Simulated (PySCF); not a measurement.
An unknown is described by computed data only.

Elements present: C, H, N, O and Si. Monoisotopic mass: 143.0223 u.

- Rotational structure: rotational constants A, B, C: 2.308, 0.841, 0.703 GHz [GFN2-xTB]
- Dipole: 3.67 D [PBE0/pcSseg-1]
- 1H NMR: chemical shifts (computed TMS as zero) by class: 5.40 (1 H), 5.26 (3 H), 2.70 (1 H), 2.15 (2 H), 2.13 (2 H) ppm [GIAO PBE0/pcSseg-1]
- NMR, other nuclei: isotropic shieldings of nuclei other than C and H, by class: -28 (1 N), 298 (1 O), 359 (1 Si), 389 (1 Si) ppm [GIAO PBE0/pcSseg-1]
- 13C NMR: chemical shifts (computed TMS as zero) by class: 129.5 (1 C), 31.2 (2 C), 14.5 (1 C) ppm [GIAO PBE0/pcSseg-1]

Electronic properties: PySCF, gas phase, density fitting. Levels stand in brackets. Geometry: GFN2-xTB, one conformer, isolated molecule. NMR values are class means; diastereotopic atoms form classes of their own.

Task: Which formula fits the mass and the elements?

Result: C4H9NOSi2 (calculated 143.0223). No other formula that holds each of these elements comes within 0.0003 u with a fitting electron parity and a possible valence count.

Task: Give a SMILES that accounts for the data.

Result: Numbering: `[N:1]#[C:2][C@H:3]1[CH2:4][Si@@H:5]([O:6][SiH3:7])[CH2:8]1`. Its formula, C4H9NOSi2, gives 3 degrees of unsaturation: 1 ring and 2 π bonds in the structure found. 4 carbons fall into 3 classes; from least to most shielded: nitrile carbon [C2] (129.5 ppm), ring sp3 carbon bound to silicon [C4/C8] (31.2 ppm, 2 C), sp3 carbon next to a nitrile [C3] (14.5 ppm). Hydrogen classes from least to most shielded: 1 H on an oxygen-bound silicon, Si5 (5.40 ppm), 3 H on an oxygen-bound silicon, Si7 (5.26 ppm), 1 H on an sp3 carbon next to a nitrile, C3 (2.70 ppm), 2 H on 2 like atoms (sp3 carbon bound to silicon), C4/C8 (2.15 ppm), 2 H on 2 like atoms (sp3 carbon bound to silicon), C4/C8 (2.13 ppm). The other shieldings belong to: -28 ppm, nitrile nitrogen [N1]; 298 ppm, siloxane oxygen [O6]; 359 ppm, oxygen-bound silicon [Si5]; 389 ppm, oxygen-bound silicon [Si7]. By its constants the optimised geometry is an asymmetric top. Structure: `N#C[C@H]1C[Si@H](C1)O[SiH3]`. Computed isomers that give other values at the same levels: `N#CC[SiH2]C[SiH2]C=O` (13C chemical shifts (computed TMS as zero) by class: 255.3 (1 C), 125.0 (1 C), 4.5 (1 C), -17.6 (1 C) ppm); `C=CC[Si@H](C#N)O[SiH3]` (13C chemical shifts (computed TMS as zero) by class: 139.1 (1 C), 126.0 (1 C), 123.4 (1 C), 30.3 (1 C) ppm); `C#C[Si@](N)(C=C)[SiH2]O` (13C chemical shifts (computed TMS as zero) by class: 145.4 (1 C), 141.4 (1 C), 100.9 (1 C), 94.9 (1 C) ppm). The assignments are read from this structure; whether some other isomer fits the data as well wasn't checked.

Conformer computed: `[N:1]#[C:2][C@H:3]1[CH2:4][Si@@H:5]([O:6][SiH3:7])[CH2:8]1`: C4–Si5–O6–Si7 53°.

Cost: 4 timed runs behind this (PBE0/pcSseg-1 NMR shielding; inputs of 17 atoms) took 36 to 97 s of wall time each, on one thread of various Arm Neoverse and Intel Xeon processors. The hosts were shared with other jobs.
